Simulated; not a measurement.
The structure below was handed to an optimiser as a first guess. [HOSi]+ (intended: bonds O1–Si2, Si2–H3), every atom displaced at random, sigma 0.10 A.

```xyz
3

O      1.5051     0.0525    -0.0631
Si    -0.0091     0.0237     0.0471
H     -1.4960    -0.0762     0.0160
```
Charge +1, spin multiplicity 1.

Level of theory: frozen-core CCSD(T)/def2-TZVP, restricted as run.

After 4 energy evaluations the energy has fallen by 0.36 kcal/mol and the intended bonds are there. The end point (C∞v): minimum.

Final geometry:
```xyz
3

O      1.4926     0.0639    -0.0395
Si    -0.0065     0.0001     0.0008
H     -1.4861    -0.0640     0.0387
```

Another start of this set ends 63.8 kcal/mol lower at this level (bonds 1 H–O, 1 O–Si; C∞v). The T1 diagnostic is 0.032, a warning sign for a single-reference method. Bonds are judged by distance (1.2 times the sum of covalent radii, 1.32 for bridging hydrogen, 1.5 where pieces are held stiffly; atoms across a flat four-ring of two O, N, S or halogen bridges, and doubly bridged s-block atoms, are not joined).
